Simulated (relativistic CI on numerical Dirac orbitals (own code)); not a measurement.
**Inner-shell lines of Tc XXII**

Calculated at this level of theory: Dirac-Coulomb-Breit CI, orbitals from a KLI potential per configuration, model QED, valence Slater integrals scaled by 0.9 (own radial code, finite nucleus).

Configurations in the expansion (outside the closed core 1s2 2p6 3s2 3p6): 2s²3d⁴, 2s3d⁴4p. Levels of other configurations are missing.

The table holds the strongest lines. The upper levels have an inner-shell vacancy. Auger decay, open to those above the ionisation limit, is not computed, and radiative decays to configurations outside the model are missing too. Absolute energies can be off by a few tenths of a per cent, so close lines can change order. LS names give the leading component, which can be well under half, for lower levels too. Brackets number the levels in order of energy.

```tsv
E (eV)	Upper	Lower	A (s⁻¹)	gA (s⁻¹)
3291.3	2s3d⁴4p ⁷F°5 [44]	2s²3d⁴ ⁵D4 [5]	4.01e+12	4.41e+13
3294.7	2s3d⁴4p ⁵H°6 [69]	2s²3d⁴ ³H5 [8]	2.84e+12	3.70e+13
3295.1	2s3d⁴4p ⁵H°7 [76]	2s²3d⁴ ³H6 [12]	4.08e+12	6.13e+13
3299.0	2s3d⁴4p ³I°7 [150]	2s²3d⁴ ¹I6 [19]	5.22e+12	7.83e+13
3299.3	2s3d⁴4p ⁵F°3 [53]	2s²3d⁴ ⁵D2 [3]	7.26e+12	5.08e+13
3299.4	2s3d⁴4p ⁵F°4 [57]	2s²3d⁴ ⁵D3 [4]	5.84e+12	5.26e+13
3299.6	2s3d⁴4p ⁵F°2 [49]	2s²3d⁴ ⁵D1 [2]	7.42e+12	3.71e+13
3301.7	2s3d⁴4p ⁵D°4 [72]	2s²3d⁴ ⁵D4 [5]	8.02e+12	7.21e+13
3302.2	2s3d⁴4p ⁵H°7 [124]	2s²3d⁴ ³H6 [12]	4.83e+12	7.24e+13
3302.2	2s3d⁴4p ⁵H°6 [114]	2s²3d⁴ ³H5 [8]	3.63e+12	4.72e+13
3303.2	2s3d⁴4p ³H°6 [188]	2s²3d⁴ ³G5 [18]	4.76e+12	6.19e+13
3303.3	2s3d⁴4p ³G°4 [173]	2s²3d⁴ ³F3 [16]	4.20e+12	3.78e+13
3303.5	2s3d⁴4p ³G°5 [129]	2s²3d⁴ ³H5 [8]	4.40e+12	4.83e+13
3303.5	2s3d⁴4p ³I°5 [108]	2s²3d⁴ ³H4 [7]	8.25e+12	9.07e+13
3304.0	2s3d⁴4p ³G°5 [198]	2s²3d⁴ ³G5 [18]	5.57e+12	6.13e+13
3304.2	2s3d⁴4p ³G°5 [163]	2s²3d⁴ ³G4 [13]	3.52e+12	3.87e+13
3304.2	2s3d⁴4p ³I°5 [146]	2s²3d⁴ ³H6 [12]	3.41e+12	3.75e+13
3304.3	2s3d⁴4p ⁵G°6 [147]	2s²3d⁴ ³H6 [12]	6.38e+12	8.30e+13
3304.6	2s3d⁴4p ³H°5 [179]	2s²3d⁴ ¹G4 [14]	3.77e+12	4.15e+13
3304.6	2s3d⁴4p ³H°4 [116]	2s²3d⁴ ³H4 [7]	6.08e+12	5.47e+13
3304.7	2s3d⁴4p ¹H°5 [252]	2s²3d⁴ ¹G4 [22]	5.12e+12	5.63e+13
3304.7	2s3d⁴4p ⁵G°6 [143]	2s²3d⁴ ³H5 [8]	3.68e+12	4.78e+13
3305.8	2s3d⁴4p ³G°4 [181]	2s²3d⁴ ³G4 [13]	4.28e+12	3.85e+13
3305.8	2s3d⁴4p ¹K°7 [229]	2s²3d⁴ ¹I6 [19]	7.78e+12	1.17e+14
3305.9	2s3d⁴4p ³G°5 [325]	2s²3d⁴ ³F4 [27]	3.71e+12	4.08e+13
3306.3	2s3d⁴4p ⁵H°7 [169]	2s²3d⁴ ³H6 [12]	2.91e+12	4.36e+13
3306.5	2s3d⁴4p ³H°6 [241]	2s²3d⁴ ¹I6 [19]	5.51e+12	7.16e+13
3307.1	2s3d⁴4p ³H°5 [247]	2s²3d⁴ ¹I6 [19]	5.55e+12	6.11e+13
3307.4	2s3d⁴4p ¹G°4 [360]	2s²3d⁴ ¹G4 [31]	8.76e+12	7.88e+13
3307.8	2s3d⁴4p ¹H°5 [362]	2s²3d⁴ ¹G4 [31]	9.77e+12	1.07e+14
3308.2	2s3d⁴4p ¹F°3 [363]	2s²3d⁴ ¹G4 [31]	7.68e+12	5.37e+13
3308.5	2s3d⁴4p ¹F°3 [387]	2s²3d⁴ ¹D2 [33]	8.24e+12	5.77e+13
3310.0	2s3d⁴4p ¹D°2 [390]	2s²3d⁴ ¹D2 [33]	1.18e+13	5.89e+13
3310.9	2s3d⁴4p ³I°7 [285]	2s²3d⁴ ¹I6 [19]	5.02e+12	7.53e+13
3311.4	2s3d⁴4p ¹K°7 [229]	2s²3d⁴ ³H6 [12]	2.50e+12	3.75e+13
```

The calculation behind this took 0.67 s of wall time on one thread (processor not recorded).
